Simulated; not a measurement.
**Molecular dynamics of Be₁₆H**

Input file:

```yaml
accuracy: low
crystal:
  lattice:
    - [-2.29, -3.966396, 0.0]
    - [3.435, -1.983198, 0.0]
    - [0.0, 0.0, 7.17686]
  atoms:
    - { symbol: Be, position: [0.74217115, 0.49386298, 0.00437925] }
    - { symbol: Be, position: [0.49996978, 0.32979575, 0.25295266] }
    - { symbol: Be, position: [0.74890935, 0.49810005, 0.49911026] }
    - { symbol: Be, position: [0.49994219, 0.33175034, 0.74787794] }
    - { symbol: Be, position: [0.49995008, 0.00063137, 0.00127347] }
    - { symbol: Be, position: [0.25109565, 0.83451632, 0.25024926] }
    - { symbol: Be, position: [0.49997378, 0.00211967, 0.496691] }
    - { symbol: Be, position: [0.25764558, 0.83932238, 0.74535265] }
    - { symbol: Be, position: [0.25783895, 0.49391221, 0.00438147] }
    - { symbol: Be, position: [-1.318e-05, 0.34003482, 0.2537366] }
    - { symbol: Be, position: [0.25103959, 0.49809773, 0.49912281] }
    - { symbol: Be, position: [1.272e-05, 0.3266176, 0.74529274] }
    - { symbol: Be, position: [1.478e-05, 0.00668041, 0.00497703] }
    - { symbol: Be, position: [0.74885515, 0.834515, 0.25025981] }
    - { symbol: Be, position: [-1.174e-05, -0.00720851, 0.4959896] }
    - { symbol: Be, position: [0.74237145, 0.83937652, 0.74535828] }
    - { symbol: H, position: [-0.00042168, 0.66135616, 0.87349357] }
basis:
  ecutwfc: 420.0
kpoints:
  mp_grid: { grid: [3, 3, 2] }
hamiltonian:
  xc: pbe
scf:
  occupations: { method: fermi_dirac, width: 0.15 }
  lower_state_search: "off"
md:
  timestep: 0.75
  n_steps: 230
  ensemble: nvt_langevin
  temperature: 1200.0
  initial_velocities: maxwell_boltzmann
  seed: 617154
  friction: 0.01
```

Command:

```bash
$ dft run input.yaml --threads 1 --pin off --max-ram 3072MiB --backend cpu --events-out ev --progress --plain --runs-dir out
```

It starts from a relaxed structure.

Output, in part (step lines):

```
md step     0: t =     0.00 fs  T =  1129.4 K  F+E_penalty+E_count = -1498.25111476 eV  E_kin = 2.481792 eV  (6 SCF iters)
md step     1: t =     0.75 fs  T =  1155.5 K  F+E_penalty+E_count = -1498.23665132 eV  E_kin = 2.539190 eV  (5 SCF iters)
md step     2: t =     1.50 fs  T =  1120.9 K  F+E_penalty+E_count = -1498.19200167 eV  E_kin = 2.463062 eV  (5 SCF iters)
md step     3: t =     2.25 fs  T =  1056.3 K  F+E_penalty+E_count = -1498.11654309 eV  E_kin = 2.321159 eV  (5 SCF iters)
md step     4: t =     3.00 fs  T =   975.0 K  F+E_penalty+E_count = -1498.01248458 eV  E_kin = 2.142409 eV  (6 SCF iters)
md step     5: t =     3.75 fs  T =   946.3 K  F+E_penalty+E_count = -1497.88233805 eV  E_kin = 2.079436 eV  (5 SCF iters)
md step     6: t =     4.50 fs  T =   960.4 K  F+E_penalty+E_count = -1497.72671009 eV  E_kin = 2.110383 eV  (5 SCF iters)
md step     7: t =     5.25 fs  T =   877.9 K  F+E_penalty+E_count = -1497.54996357 eV  E_kin = 1.929145 eV  (5 SCF iters)
[... lines left out ...]
md step   229: t =   171.75 fs  T =  1011.9 K  F+E_penalty+E_count = -1496.16368234 eV  E_kin = 2.223494 eV  (5 SCF iters)
md step   230: t =   172.50 fs  T =  1066.2 K  F+E_penalty+E_count = -1496.19715868 eV  E_kin = 2.342862 eV  (5 SCF iters)
```

The steps, from the saved trajectory:

```
time (fs)  T (K)  potential energy less start (eV)
      0.0   1129                             0.000
      5.2    878                             0.701
     10.5    458                             1.565
     15.8    376                             2.192
     21.0    624                             1.796
     26.2    815                             1.439
     31.5    735                             1.471
     36.8    618                             1.591
     42.0    596                             1.474
     47.2    789                             1.093
     52.5    907                             1.062
     57.8    750                             1.377
     63.0    731                             1.726
     68.2    670                             2.006
     73.5    731                             1.760
     78.8   1027                             1.471
     84.0    971                             1.576
     89.2    943                             1.786
     94.5    869                             2.032
     99.8   1018                             2.167
    105.0   1034                             2.283
    110.2    973                             2.164
    115.5    870                             2.143
    120.8    855                             2.106
    126.0    867                             2.263
    131.2    939                             2.027
    136.5    924                             1.970
    141.8    909                             1.992
    147.0    810                             2.226
    152.2    883                             1.905
    157.5    964                             1.664
    162.8    961                             1.932
    168.0    941                             2.078
```

All steps were run. The mean temperature of the second half is 23 % below the set value. A run of 0.17 ps of so small a system gives no equilibrium averages. Limits of this set-up: coarse k mesh, odd electron count without spin, low accuracy level.

Mean squared displacements from the first frame to the last, about the centre of mass: Be 0.03 Å², H 1.42 Å².

Last frame:

```xyz
17
Lattice="-2.2900 -3.9664 0.0000 3.4350 -1.9832 0.0000 0.0000 0.0000 7.1769" Properties=species:S:1:pos:R:3
Be -0.068 -4.046 0.317
Be 0.109 -2.560 1.987
Be 0.196 -3.999 4.009
Be 0.281 -2.719 5.513
Be -1.091 -1.892 0.318
Be 2.563 -2.694 2.080
Be -0.978 -2.178 3.800
Be 2.511 -2.748 5.691
Be 1.449 -2.194 0.166
Be 1.317 -0.693 2.012
Be 1.210 -2.008 3.775
Be 1.269 -0.834 5.559
Be -0.131 -0.233 0.384
Be 1.381 -4.666 1.919
Be 0.113 -0.027 3.827
Be 1.398 -4.593 5.462
H 3.409 -0.833 6.917
```

Time of the run: 8.6 min on 1 thread of Arm Neoverse V2, on a shared host, peak memory 0.34 GiB.
